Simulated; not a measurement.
Calculated with an electronic-structure code (gas phase, PBE0-D4/def2-TZVP geometries, no zero-point term in ΔE). CBS: MP2 limit from def2 TZ/QZ plus the TZ coupled-cluster correction, frozen cores. DFT in def2-TZVPP. B3LYP here is the variant with VWN-RPA as its local correlation; programs differ in this. Each species was taken in one conformer, which may not be the lowest.

Reaction (ligand exchange at a B–C bond): `CBCBO` + `C=C(N)S` → `C=C(N)SBO` + `CBC`

```
             level  ΔE (kJ/mol)  difference from CCSD(T)/CBS
            PBE-D4        -80.0                         -3.4
         r2SCAN-D4        -78.9                         -2.3
           PBE0-D4        -78.2                         -1.6
          B3LYP-D4        -77.8                         -1.2
           ωB97X-V        -75.0                          1.6
           ωB97M-V        -74.4                          2.2
            B2PLYP        -76.2                          0.4
               PBE        -77.2                         -0.6
            r2SCAN        -78.3                         -1.7
              PBE0        -75.8                          0.8
             B3LYP        -73.1                          3.5
     HF/def2-TZVPP        -66.3                         10.3
    MP2/def2-TZVPP        -79.9                         -3.3
SCS-MP2/def2-TZVPP        -76.6                          0.0
   CCSD/def2-TZVPP        -73.5                          3.1
CCSD(T)/def2-TZVPP        -77.1                         -0.5
     HF/def2-QZVPP        -64.9                         11.7
    MP2/def2-QZVPP        -79.1                         -2.5
SCS-MP2/def2-QZVPP        -75.9                          0.7
      HF/CBS(def2)        -64.7                         11.9
     MP2/CBS(def2)        -79.4                         -2.8
    CCSD/CBS(def2)        -72.9                          3.7
       CCSD(T)/CBS        -76.6                            0
```

Largest T1 diagnostic among the species: 0.013.

The D4 term adds −4.7 kJ/mol with B3LYP and −2.4 kJ/mol with PBE0; it sums over pairs of atoms, weighted by their polarisabilities, and B3LYP, whose exchange is more repulsive, gets the larger term. In def2-TZVPP, CCSD(T) changes the Hartree–Fock value by −10.8 kJ/mol (the triples alone add −3.6 kJ/mol) and MP2 changes it by −13.6 kJ/mol.

CCSD(T)/CBS has its own doubt, a few kJ/mol and more with outer-core shells, so smaller differences from it don't rank the levels.

Wall times of runs on species here (9 to 13 atoms): PBE-D4/def2-TZVPP single point (4 runs), 2.5 to 3.1 s each; B3LYP-D4/def2-TZVPP single point (4 runs), 4.4 to 6 s each; wB97X-V/def2-TZVPP single point (4 runs), 7.5 to 9.5 s each; wB97M-V/def2-TZVPP single point (4 runs), 11 to 14 s each; PBE0-D4/def2-TZVP relaxation (4 runs), 25 to 49 s each; CCSD(T)/def2-TZVPP single point (4 runs), 39 s to 5.2 min each. They ran on 2 to 4 threads of Arm Neoverse V1 (where recorded). Some hosts were shared, so the times are rough. The program was a development build.
